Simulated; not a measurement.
All-electron atom: Zn+ in [Ar] 3d9.5 4s1 4p0.5 (fractional occupations, a model configuration). Calculated with a radial shooting solver on a logarithmic mesh with Libxc functionals: scalar-relativistic Kohn-Sham, PBE, spin-polarised, spherical densities, finite nucleus; open shells are filled with parallel spins first; Fermi nuclear charge, rms radius 3.9283 fm.

Normalised radial functions P(r) = r R(r), r in bohr:

```
   r/bohr * 3p down (the largest magnitude, 1.27, reaches the edge; | marks zero)
 0.004404                             *
 0.005046                             *
 0.005781                             *
 0.006676                             *
 0.007649                             *
 0.008763                             *
  0.01004                             |*
  0.01159                             |*
  0.01328                             |*
  0.01522                             |*
  0.01744                             | *
  0.02014                             | *
  0.02307                             | *
  0.02643                             |  *
  0.03028                             |   *
  0.03497                             |    *
  0.04007                             |     *
   0.0459                             |      *
  0.05259                             |       *
  0.06074                             |         *
  0.06958                             |          *
  0.07972                             |           *
  0.09134                             |            *
   0.1055                             |             *
   0.1208                             |             *
   0.1385                             |             *
   0.1586                             |           *
   0.1832                             |         *
   0.2099                             |     *
   0.2405                             |*
   0.2755                         *   |
   0.3182                   *         |
   0.3645             *               |
   0.4176        *                    |
   0.4784    *                        |
   0.5525  *                          |
    0.633  *                          |
   0.7253    *                        |
   0.8309       *                     |
   0.9596           *                 |
    1.099               *             |
     1.26                   *         |
    1.443                      *      |
    1.667                         *   |
    1.909                           * |
    2.188                            *|
    2.506                            *|
    2.894                             *
    3.316                             *
    3.799                             *
    4.353                             *
    5.027                             *
    5.759                             *
    6.598                             *
    7.559                             *
     8.73                             *
       10                             *
```

3p down: eigenvalue -97.053 eV, 1 radial node at r = 0.249 bohr, <r> = 0.710 bohr, 90 % of the charge inside 1.10 bohr.

The calculation behind this took 0.27 s of wall time on one thread (processor not recorded).
